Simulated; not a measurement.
Values are calculated unless marked as measured or tabulated.
All-electron atom: the thorium ion Th3+ in [Xe] 4f14 5d10 5f1 6s1.5 6p6 7p0.5 (fractional occupations, a model configuration). Code: a radial shooting solver on a logarithmic mesh with Libxc functionals. Model: scalar-relativistic Kohn-Sham, LDA (Slater exchange, Perdew-Wang correlation), spin-polarised, spherical densities, finite nucleus; open shells are filled with parallel spins first (spin-orbit coupling, left out, can overturn this in heavy ions); Fermi nuclear charge, rms radius 5.7848 fm.

Normalised radial functions P(r) = r R(r), r in bohr:

r         6s down  5f down
0.002742   0.1074   0.0000
0.004395   0.1242   0.0000
0.007103   0.1202   0.0000
0.01148    0.0710   0.0002
0.0184    -0.0375   0.0008
0.02974   -0.1657   0.0043
0.04768   -0.1562   0.0191
0.07706    0.1096   0.0720
0.1245     0.2491   0.2041
0.1996    -0.2032   0.3741
0.3226    -0.2285   0.3268
0.5214     0.5199  -0.1601
0.8359    -0.0679  -0.7198
1.351     -0.9754  -0.8224
2.166     -0.5386  -0.5143
3.5       -0.0664  -0.1661
5.656     -0.0012  -0.0195
9.068     0.0000  -0.0004

6s down: eigenvalue -67.875 eV, 5 radial nodes at r = 0.0160, 0.0655, 0.168, 0.372, 0.815 bohr, <r> = 1.53 bohr, 90 % of the charge inside 2.17 bohr. 5f down (empty): eigenvalue -25.458 eV, 1 radial node at r = 0.460 bohr, <r> = 1.53 bohr, 90 % of the charge inside 2.44 bohr.

Cost: the run behind this needed 0.37 s (wall time) on one thread (processor not recorded).
